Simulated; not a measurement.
Neutral manganese, configuration [Ar] 3d5.25 4s1.75 (fractional occupations, a model configuration). Calculated with a radial shooting solver on a logarithmic mesh with Libxc functionals: scalar-relativistic Kohn-Sham, r2SCAN, spin-polarised, spherical densities, finite nucleus; open shells are filled with parallel spins first; meta-GGA in the generalised Kohn-Sham scheme; Fermi nuclear charge, rms radius 3.7057 fm.

Unscreened Slater integrals over Kohn-Sham orbitals (hartree). They are taken over the spin-up orbitals.

integral      value
F0(4s,4s)   0.30013
F0(4s,3d)   0.37915
G2(4s,3d)  0.050946
F0(4s,3p)   0.39029
G1(4s,3p)  0.021247
F0(3d,3d)   0.77820
F2(3d,3d)   0.35103
F4(3d,3d)   0.21679
F0(3d,3p)   0.87259
F2(3d,3p)   0.40495
G1(3d,3p)   0.50277
G3(3d,3p)   0.30235
F0(3p,3p)   0.99824
F2(3p,3p)   0.49965

Derived for the open shells (J is the average intra-shell exchange parameter used in DFT+U). 3d: Racah B = F2/49 - 5 F4/441 = 0.004706 hartree, C = 35 F4/441 = 0.01721 hartree, C/B = 3.66, F4/F2 = 0.618, J = (F2 + F4)/14 = 0.04056 hartree.

Run time: the run behind this took 0.17 s (wall time) on one thread (processor not recorded).
